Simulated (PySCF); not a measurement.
# RaF2(NH3): from a saddle point downhill

PySCF 2.14.0, RKS PBE, Ra CRENBL with ECP78, F def2-SVP, N def2-SVP, H def2-SVP; non-relativistic Hamiltonian with scalar-relativistic core potentials where named; density fitting; no spin-orbit coupling. Relaxed within the symmetry of its start, the geometry (Cs) is

```xyz
7

Ra    0.1204    0.2085    0.2379
F     1.4110   -1.1579   -1.1585
F    -1.7083    0.6430   -1.1585
N    -1.2522   -2.1689   -0.5122
H    -1.7616   -3.0513   -0.3959
H    -1.8344   -1.5260   -1.0795
H    -0.4043   -2.3517   -1.0795
```

and its lowest harmonic modes are -248, 121, 141, 234, 257, 403 cm⁻¹ (negative: unstable; uncertain by 10 to 30 cm⁻¹). It was moved along the lowest mode and relaxed again.

Task: Where does it end, and how much lower?

Result: In C1, 0.002 eV lower, after 9 steps:
```xyz
7

Ra    0.1325    0.2044    0.2404
F     1.4691   -1.1204   -1.1302
F    -1.6984    0.5998   -1.1878
N    -1.3171   -2.1366   -0.5136
H    -1.9298   -2.9495   -0.3845
H    -1.8294   -1.4210   -1.0679
H    -0.5199   -2.4287   -1.1026
```

Task: How do the contacts change?

Result: 
```tsv
contact	saddle (Å)	end (Å)
Ra1–F2 (F)	2.342	2.328
Ra1–F3 (F)	2.342	2.355
Ra1–N4 (NH3)	2.846	2.855
```


Task: Is the end a minimum?

Result: Yes, as far as the noise of the softest modes lets one tell (those above −25 cm⁻¹ count as noise); lowest modes 13, 110, 146, 230, 288, 401 cm⁻¹.

State: singlet.

Cost: 4 timed runs behind this (inputs of 7 atoms) took 42 s to 3.4 min of wall time each, on 2 threads of Arm Neoverse N1. The hosts were shared with other jobs, which can slow a run.
